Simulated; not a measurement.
Molecular dynamics of GaH₃N

Input:

```yaml
crystal:
  periodic: [false, false, false]
  atoms:
    - { symbol: "N", position_ang: [0.398447, -0.989938, 0.108476] }
    - { symbol: Ga, position_ang: [-0.530575, 0.559832, -0.232236] }
    - { symbol: H, position_ang: [0.547287, -1.199875, 1.114087] }
    - { symbol: H, position_ang: [-1.414339, 1.088607, -1.422773] }
    - { symbol: H, position_ang: [0.999169, 0.541375, 0.432447] }
magnetization:
  spin_polarized: true
  initial_magnetization: 1
basis:
  gaussian: { orbitals: def2-SVP }
hamiltonian:
  xc: pbe
  dispersion: d4
md:
  timestep: 0.5
  n_steps: 200
  ensemble: nve
  temperature: 100.0
  initial_velocities: maxwell_boltzmann
  seed: 4631
```

Run as:

```bash
$ dft run input.yaml --threads 1 --pin off --max-ram 2048MiB --backend cpu --events-out ev --progress --plain --runs-dir out
```

It starts at the highest image of a converged band. Of that band: The profile has 2 maxima (images 4, 6) with wells between them (image 5): this band takes more than one step, which may be the mechanism or a detour left from its start path. Neighbouring images differ by up to 2.2 eV, so the band resolves the path poorly. A vibrational analysis at the climbing image gives one clearly imaginary mode, 1236i cm⁻¹: a first-order saddle point.

Output, in part (step lines, the closing report, with atoms numbered from 0):

```
md step     0: t =     0.00 fs  T =   100.0 K  F+E_penalty+E_count = -53895.88857301 eV  E_kin = 0.038778 eV  conserved = -53895.84979501 eV  (43 SCF iters)
md step     1: t =     0.50 fs  T =    96.4 K  F+E_penalty+E_count = -53895.88714364 eV  E_kin = 0.037391 eV  conserved = -53895.84975245 eV  (33 SCF iters)
md step     2: t =     1.00 fs  T =    87.1 K  F+E_penalty+E_count = -53895.88342434 eV  E_kin = 0.033758 eV  conserved = -53895.84966632 eV  (34 SCF iters)
md step     3: t =     1.50 fs  T =    75.2 K  F+E_penalty+E_count = -53895.87873074 eV  E_kin = 0.029161 eV  conserved = -53895.84956927 eV  (33 SCF iters)
md step     4: t =     2.00 fs  T =    64.7 K  F+E_penalty+E_count = -53895.87457217 eV  E_kin = 0.025081 eV  conserved = -53895.84949155 eV  (33 SCF iters)
md step     5: t =     2.50 fs  T =    58.6 K  F+E_penalty+E_count = -53895.87216845 eV  E_kin = 0.022715 eV  conserved = -53895.84945393 eV  (28 SCF iters)
md step     6: t =     3.00 fs  T =    58.4 K  F+E_penalty+E_count = -53895.87211328 eV  E_kin = 0.022649 eV  conserved = -53895.84946474 eV  (29 SCF iters)
md step     7: t =     3.50 fs  T =    63.7 K  F+E_penalty+E_count = -53895.87423808 eV  E_kin = 0.024719 eV  conserved = -53895.84951914 eV  (34 SCF iters)
[... lines left out ...]
Total energy: -53897.01448814 eV, -1980.6787497306 hartree
Atom 0 at     0.589135    -1.002050     0.205660 Å, force    -5.298142     0.714993     2.894153 eV/Å
Atom 1 at    -0.595225     0.582026    -0.246463 Å, force     1.482857    -1.535188     0.584792 eV/Å
Atom 2 at     1.342035    -0.831334    -0.436562 Å, force     1.166773    -1.389745    -0.049846 eV/Å
Atom 3 at     0.530799     1.654309    -0.747887 Å, force    -0.239612     0.164265    -0.169874 eV/Å
Atom 4 at     0.081316    -1.759700     0.941831 Å, force     2.888124     2.045675    -3.259225 eV/Å
Dipole moment:    -0.043105    -0.176554     0.042416 e Å
```

The steps, from the saved trajectory:

```csv
time (fs),T (K),potential energy less start (eV),conserved less start (meV/atom)
0.0,100,0.000,0.00
3.0,58,0.016,0.07
6.0,88,0.005,0.04
9.0,231,-0.050,0.08
12.0,950,-0.328,0.36
15.0,3256,-1.231,-1.51
18.0,4418,-1.684,-1.81
21.0,3556,-1.340,0.06
24.0,3061,-1.146,0.34
27.0,5207,-1.997,-3.25
30.0,4605,-1.762,-2.93
33.0,1652,-0.599,0.45
36.0,2086,-0.769,0.17
39.0,2946,-1.105,-0.22
42.0,4295,-1.636,-1.84
45.0,1632,-0.592,0.41
48.0,3179,-1.195,-0.16
51.0,2735,-1.017,0.97
54.0,3695,-1.400,-1.19
57.0,1633,-0.593,0.27
60.0,2254,-0.834,0.22
63.0,4235,-1.617,-2.71
66.0,4349,-1.662,-2.88
69.0,3036,-1.137,0.22
72.0,3786,-1.431,-0.31
75.0,2290,-0.832,3.51
78.0,3090,-1.161,-0.33
81.0,1926,-0.707,0.33
84.0,4052,-1.550,-3.41
87.0,2841,-1.076,-2.58
90.0,2207,-0.816,0.17
93.0,3296,-1.239,0.01
96.0,4154,-1.574,-0.36
99.0,3753,-1.421,-0.85
```

All steps were run. The conserved energy stayed within 4 meV per atom of its start (net change 0.15 meV per atom), so there is no drift, though single steps change it by up to 21 meV in the whole system, a sign of fast motions only just resolved. The system heated up, since it started high on the potential surface and ran downhill. A run of 0.1 ps of so small a system gives no equilibrium averages.

The step under study would form N1–H5 and break Ga2–H5. These pairs go: N1–H5 1.68 → 1.17 Å, Ga2–H5 1.67 → 2.71 Å. In the last frame they stand as after the step (other bonds may differ from the relaxed reactants and products). These pairs come and go: their bonding changes 18 times, last at 92 of 100 fs, so the outcome isn't settled. It ends as one piece, GaH3N. Pairs count as bonded within 1.25 times the sum of covalent radii (0.12 Å more for H–H).

Last frame:

```xyz
5
Properties=species:S:1:pos:R:3
N 0.589 -1.002 0.206
Ga -0.595 0.582 -0.246
H 1.342 -0.831 -0.437
H 0.531 1.654 -0.748
H 0.081 -1.760 0.942
```

Run time: 5.5 min on 1 thread of Arm Neoverse V2 (shared host), peak memory 0.12 GiB.
